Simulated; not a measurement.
Reaction (substitution at a C–Zn bond): `[CH3][Zn][CH2]O` + `[CH3][Ga]([NH2])[OH]` → `C[O][Ga]([CH3])[NH2]` + `O[CH2][ZnH]`

Computed with an electronic-structure code on PBE0-D4/def2-TZVP structures; ΔE is electronic, products minus reactants. CCSD(T)/CBS is the MP2 limit (def2-TZVPP, def2-QZVPP) plus CCSD(T) − MP2 in def2-TZVPP, frozen cores. For Ga outer-core shells are correlated without core-valence functions, which leaves a few kJ/mol of doubt a bond. Scalar relativity is left out up to krypton. Each species was taken in one conformer, which may not be the lowest.

`[CH3][Zn][CH2]O`:

Cartesian coordinates in Å:
```
C -1.455 -1.517 0.695
Zn -0.235 -0.069 0.255
C 1.046 1.358 -0.221
O 2.010 0.951 -1.203
H -1.302 -2.376 0.037
H -2.496 -1.198 0.595
H -1.306 -1.854 1.725
H 1.629 1.605 0.671
H 0.557 2.295 -0.520
H 1.551 0.805 -2.032
```

`[CH3][Ga]([NH2])[OH]`:

Cartesian coordinates in Å:
```
C 0.090 1.018 1.224
Ga 0.078 -0.114 -0.370
N -0.738 -1.721 -0.525
O 0.902 0.335 -1.901
H -0.346 1.994 1.002
H -0.478 0.561 2.036
H 1.114 1.180 1.568
H -0.713 -2.264 -1.370
H -1.259 -2.171 0.206
H 1.350 1.182 -1.870
```

`C[O][Ga]([CH3])[NH2]`:

```xyz
13

C     0.422    0.607    2.158
O    -0.555    0.512    1.161
Ga   -0.193   -0.115   -0.479
C    -1.638   -0.185   -1.781
N     1.534   -0.622   -0.726
H     1.244    1.283    1.881
H     0.864   -0.368    2.411
H    -0.036    1.005    3.070
H    -2.530   -0.612   -1.322
H    -1.366   -0.782   -2.652
H    -1.885    0.824   -2.116
H     1.897   -0.992   -1.587
H     2.243   -0.555   -0.017
```

`O[CH2][ZnH]`:

```xyz
7

O    -1.367    0.522    0.361
C    -0.112   -0.128    0.598
Zn    1.155    0.081   -0.902
H    -1.831    0.040   -0.326
H    -0.263   -1.174    0.897
H     0.312    0.369    1.476
H     2.106    0.289   -2.104
```

```json
{"species": "`[CH3][Zn][CH2]O`", "HF/def2-TZVPP energy (Eh)": "-1931.91096"}
{"species": "`[CH3][Ga]([NH2])[OH]`", "HF/def2-TZVPP energy (Eh)": "-2094.05873"}
{"species": "`C[O][Ga]([CH3])[NH2]`", "HF/def2-TZVPP energy (Eh)": "-2133.08834"}
{"species": "`O[CH2][ZnH]`", "HF/def2-TZVPP energy (Eh)": "-1892.85545"}
```

Problem. Work out ΔE.

Solution. ΔE = (-2133.08834) + (-1892.85545) − (-1931.91096) − (-2094.05873) = 0.02590 Eh = +16.3 kcal/mol. CCSD(T)/CBS gives +22.3 kcal/mol.

Largest T1 diagnostic among the species: 0.014.

In def2-TZVPP, CCSD(T) changes the Hartree–Fock value by +4.7 kcal/mol (the triples alone add +0.4 kcal/mol) and MP2 by +7.4 kcal/mol. The D4 term adds −1.1 kcal/mol with B3LYP and −0.6 kcal/mol with PBE0; it sums over pairs of atoms, weighted by their polarisabilities, and B3LYP, whose exchange is more repulsive, gets the larger term.

B3LYP here is the variant with VWN-RPA as its local correlation; programs differ in this.

Wall times of runs on species here (7 to 13 atoms): PBE0-D4/def2-TZVPP single point (4 runs), 1.8 to 3.2 s each on 2 to 4 threads, plus one NVIDIA H100 GPU for one of the runs; MP2/def2-QZVPP single point (2 runs), 8.5 to 14 s each on 2 to 4 threads, plus one NVIDIA H100 GPU for one of the runs; PBE0-D4/def2-TZVP relaxation (4 runs), 20 to 48 s each on 2 to 4 threads, plus one NVIDIA H100 GPU for one of the runs; CCSD(T)/def2-TZVPP single point (2 runs), 8.5 to 61 s each on 2 to 4 threads, plus one NVIDIA H100 GPU for one of the runs; PBE0-D4/def2-TZVP vibrational analysis (3 runs), 85 s to 3.2 min each on 2 to 4 threads, plus one NVIDIA H100 GPU for one of the runs. They ran on various AMD EPYC, Arm Neoverse and Intel Xeon processors. The hosts and some GPUs were shared, so the times are rough. The program was a development build.
